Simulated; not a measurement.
Q: These are the eigenvalues of the occupied orbitals of an atom or ion with whole-number occupations (hartree). Method: scalar-relativistic Kohn-Sham, PBE, spin-unpolarised, spherical densities, point nucleus; computed with a radial shooting solver on a logarithmic mesh with Libxc functionals.

orbital  eigenvalue
1s        -3938.073
2s        -728.0562
2p        -611.2726
3s        -182.5333
3p        -149.8447
3d        -120.1175
4s        -46.33432
4p        -35.64775
4d        -24.42654
4f        -12.35470
5s        -10.95057
5p         -7.72654
5d         -4.22866
6s         -2.72755
6p         -1.92932

Which element is it, and in what charge state? The configuration may be excited.

A: Z = 89, actinium, charge +4: Ac4+ in [Hg] 6p5. The list shows which subshells hold electrons but not how many an open one holds; the 1s level, -3938.1 hartree, gives Z - s = 88.7 by -(Z - s)^2/2, which with screening and relativity narrows Z to a few neighbours, and the depths of the outer levels then fix element, charge and occupations together.

The calculation behind this needed 0.18 s of wall time on one thread (processor not recorded).
